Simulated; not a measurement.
Input (B97M-V/def2-TZVPD):

Input:
```yaml
crystal:
  periodic: [false, false, false]
  atoms:
    - {symbol: Si, position_ang: [0.80197483, -0.19760247, 0.60595417]}
    - {symbol: H, position_ang: [2.06331240, -0.51011346, -0.15628702]}
    - {symbol: Cl, position_ang: [-0.78182117, 0.19273812, -0.48982772]}
basis:
  gaussian:
    orbitals: def2-TZVPD
hamiltonian:
  xc: {name: B97M-V}
total_charge: 1
magnetization: {spin_polarized: true, initial_magnetization: 1}
output: {forces: true}
```

Output:

```
Functional definition: B97M-V
integrals: 0.03 GiB planned
606 factors; their error is unknown
mean field: 0.38 GiB planned
mean field evaluation 1: about -20398.8676 eV, gradient 2.6e1 eV
mean field evaluation 2: about -20371.4210 eV, gradient 6.7e1 eV
mean field evaluation 4: about -20402.3438 eV, gradient 4.6e0 eV
mean field evaluation 8: about -20402.4585 eV, gradient 1.0e-1 eV
mean field evaluation 16: about -20402.4508 eV, gradient 3.4e-5 eV
mean field -20402.45083771 eV, -749.7762390079 hartree, gradient 3.3e-5 eV, S^2 0.754112; 0 other end points of the search recorded, 0 dependent functions left out
the calculation of the forces begins
reference -20402.45088916 eV, -749.7762408986 hartree; 16, 15 occupied and 82, 83 virtual orbitals, 606 factors
Total energy: -20402.45088916 eV, -749.7762408986 hartree
Atom 0 at     0.801975    -0.197602     0.605954 Å, force    -0.276556     0.068197    -0.153784 eV/Å
Atom 1 at     2.063312    -0.510113    -0.156287 Å, force     0.025039    -0.006207    -0.017972 eV/Å
Atom 2 at    -0.781821     0.192738    -0.489828 Å, force     0.251517    -0.061991     0.171756 eV/Å
Dipole moment:     0.618278    -0.152421     0.387045 e Å
```
